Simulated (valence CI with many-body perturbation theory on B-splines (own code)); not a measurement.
Energy levels of Cm30+

Computed by configuration interaction combined with many-body perturbation theory (CI+MBPT): six valence electrons over a frozen Dirac-Fock core [Kr] 4d10 4f14, radial functions for each j: 9 s, 9 p, 8 d, 6 f, 3 g, 1 h, with the one-electron correlation potential Σ1, the two-electron term Σ2, the three-electron term Σ3, Breit, model QED; selected CI, second order for the rest, scaled by the run's own slope (own B-spline code, finite nucleus).

No measured spectrum was set against this ion. As an estimate, large intervals hold to a few tenths of a per cent, small ones and those within an open d or f shell to about a per cent. Among the levels kept, up to 320 cm⁻¹ of a level comes from second order outside the variational space, and about a tenth of that is noise between levels of different J, which matters for small intervals. The list stops below the first excitations out of the core.

Levels 1 to 15 of 15, with energies above the lowest level, (5s^2 5p1/2^2 5p3/2^2) J=2. "Leading %" is the weight of the configuration and term that name the level; weights of strongly mixed levels are sums over their largest components and can fall short. In the jj column 3d3/2^4 stands for four electrons in 3d with j = 3/2.

```csv
No.,Configuration,Term,J,E (cm⁻¹),Leading %,Second component,Leading jj
1,5s²5p⁴,³P,2,0,68,31 % 5s²5p⁴ ¹D,5s^2 5p1/2^2 5p3/2^2 (99 %)
2,5s²5p⁴,¹S,0,47382,63,36 % 5s²5p⁴ ³P,5s^2 5p1/2^2 5p3/2^2 (99 %)
3,5s²5p⁴,³P,1,721050,99,,5s^2 5p1/2 5p3/2^3 (99 %)
4,5s²5p⁴,¹D,2,744280,68,31 % 5s²5p⁴ ³P,5s^2 5p1/2 5p3/2^3 (99 %)
5,5s²5p³5d,³D°,2,927940,31,20 % 5s²5p³5d ³F°,5s^2 5p1/2^2 5p3/2 5d3/2 (98 %)
6,5s²5p³5d,³P°,0,942130,61,27 % 5s²5p³5d ⁵D°,5s^2 5p1/2^2 5p3/2 5d3/2 (99 %)
7,5s²5p³5d,³D°,1,944910,31,28 % 5s²5p³5d ³P°,5s^2 5p1/2^2 5p3/2 5d3/2 (97 %)
8,5s²5p³5d,³F°,3,948210,28,20 % 5s²5p³5d ³G°,5s^2 5p1/2^2 5p3/2 5d3/2 (96 %)
9,5s²5p³5d,³F°,4,1066100,49,26 % 5s²5p³5d ⁵D°,5s^2 5p1/2^2 5p3/2 5d5/2 (99 %)
10,5s²5p³5d,³P°,2,1081100,32,28 % 5s²5p³5d ³D°,5s^2 5p1/2^2 5p3/2 5d5/2 (94 %)
11,5s²5p³5d,³D°,3,1139200,41,18 % 5s²5p³5d ¹F°,5s^2 5p1/2^2 5p3/2 5d5/2 (94 %)
12,5s²5p³5d,³D°,1,1157300,35,29 % 5s²5p³5d ³P°,5s^2 5p1/2^2 5p3/2 5d5/2 (96 %)
13,5s5p⁵,³P°,2,1348700,90,,5s 5p1/2^2 5p3/2^3 (90 %)
14,5s5p⁵,¹P°,1,1411600,52,37 % 5s5p⁵ ³P°,5s 5p1/2^2 5p3/2^3 (88 %)
15,5s²5p⁴,³P,0,1484500,63,36 % 5s²5p⁴ ¹S,5s^2 5p3/2^4 (98 %)
```

The ionisation energy to 5s²5p³ ²P°3/2 of the next ion comes out as 976.36 eV (NIST: 990 ± 50 eV (theoretical)). All 15 levels together are meant to be complete up to 1553200 cm⁻¹.

The calculation behind this took 8.6 min (wall time) on one thread of Intel Xeon at 2.3 GHz. The host was shared, so the time is rough.
